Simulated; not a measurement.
Results of a calculation; reference values are marked as such.
Species: Np. Configuration: [Rn] 5f(up 2, down 2) 6d(up 0.5, down 0.5) 7s(up 1, down 1) (fractional occupations, a model configuration). Level of theory: scalar-relativistic Kohn-Sham, PBE, spin-polarised, spherical densities, point nucleus (a radial shooting solver on a logarithmic mesh with Libxc functionals).

Normalised radial functions P(r) = r R(r), r in bohr:

r               6p       5f       6d
0.000631    0.0011   0.0000   0.0000
0.0007405   0.0014   0.0000   0.0000
0.000869    0.0018   0.0000   0.0000
0.00102     0.0023   0.0000   0.0000
0.001197    0.0030   0.0000   0.0000
0.001404    0.0038   0.0000   0.0000
0.001648    0.0050   0.0000   0.0000
0.001934    0.0064   0.0000   0.0000
0.002269    0.0082   0.0000   0.0001
0.002663    0.0105   0.0000   0.0001
0.003125    0.0135   0.0000   0.0001
0.003668    0.0173   0.0000   0.0002
0.004304    0.0220   0.0000   0.0003
0.005051    0.0280   0.0000   0.0005
0.005927    0.0353   0.0000   0.0007
0.006956    0.0443   0.0000   0.0011
0.008162    0.0552   0.0001   0.0017
0.009579    0.0681   0.0001   0.0025
0.01124     0.0829   0.0002   0.0037
0.01319     0.0995   0.0003   0.0055
0.01548     0.1171   0.0006   0.0081
0.01817     0.1347   0.0011   0.0117
0.02132     0.1503   0.0018   0.0168
0.02502     0.1613   0.0032   0.0237
0.02936     0.1642   0.0054   0.0329
0.03445     0.1550   0.0090   0.0446
0.04043     0.1298   0.0149   0.0589
0.04744     0.0860   0.0242   0.0752
0.05568     0.0236   0.0385   0.0923
0.06534    -0.0526   0.0596   0.1077
0.07667    -0.1317   0.0896   0.1178
0.0907     -0.1989   0.1330   0.1175
0.1064     -0.2262   0.1863   0.1019
0.1249     -0.1986   0.2499   0.0678
0.1466     -0.1089   0.3190   0.0156
0.172       0.0302   0.3840  -0.0485
0.2019      0.1822   0.4312  -0.1119
0.2369      0.2934   0.4438  -0.1568
0.278       0.3109   0.4055  -0.1652
0.3262      0.2074   0.3056  -0.1260
0.3828      0.0015   0.1436  -0.0412
0.4492     -0.2406  -0.0687   0.0711
0.5272     -0.4248  -0.3068   0.1803
0.6186     -0.4664  -0.5383   0.2510
0.726      -0.3278  -0.7291   0.2556
0.852      -0.0385  -0.8528   0.1839
0.9998      0.3166  -0.8988   0.0477
1.173       0.6350  -0.8731  -0.1251
1.377       0.8369  -0.7925  -0.3004
1.616       0.8889  -0.6773  -0.4479
1.896       0.8065  -0.5474  -0.5472
2.225       0.6396  -0.4200  -0.5914
2.611       0.4475  -0.3071  -0.5858
3.064       0.2771  -0.2149  -0.5428
3.596       0.1512  -0.1443  -0.4755
4.22        0.0718  -0.0924  -0.3937
4.952       0.0291  -0.0558  -0.3058
5.811       0.0098  -0.0314  -0.2216
6.819       0.0027  -0.0163  -0.1496
8.003       0.0006  -0.0078  -0.0932
9.391       0.0001  -0.0033  -0.0526
11.02       0.0000  -0.0012  -0.0264
12.93       0.0000  -0.0004  -0.0116

6p: eigenvalue -23.993 eV, 4 radial nodes at r = 0.0586, 0.167, 0.383, 0.867 bohr, <r> = 1.78 bohr, 90 % of the charge inside 2.57 bohr. 5f: eigenvalue -4.272 eV, 1 radial node at r = 0.428 bohr, <r> = 1.41 bohr, 90 % of the charge inside 2.30 bohr. 6d: eigenvalue -2.263 eV, 3 radial nodes at r = 0.153, 0.407, 1.05 bohr, <r> = 3.25 bohr, 90 % of the charge inside 5.20 bohr.

Time and hardware: the calculation behind this took 0.31 s of wall time on one thread (processor not recorded).
